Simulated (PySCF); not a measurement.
All values below come from PySCF 2.14.0 with B3LYP-D3(BJ)/def2-TZVP // TPSS-D3(BJ)/def2-SVP. All species are isolated molecules in the gas phase. One relaxed conformer stands for a flexible species; it need not be the lowest. B3LYP has the VWN-RPA correlation part, as in Gaussian. 

Reference species: [Cu(CO)(CH3)] (neutral, multiplicity 1).

```json
{
  "charge on the central atom (meta-Löwdin)": "0.50 e",
  "HOMO": "-6.45 eV"
}
```

Changed species: [Cu(H2O)(F)] (L = H2O, X = F; the reference has L = CO, X = CH3).

Question: Give the shifts of the charge on the central atom (meta-Löwdin) and HOMO.

Answer: the charge on the central atom (meta-Löwdin) rises by 0.10 e, to 0.60 e; the HOMO is nearly the same.
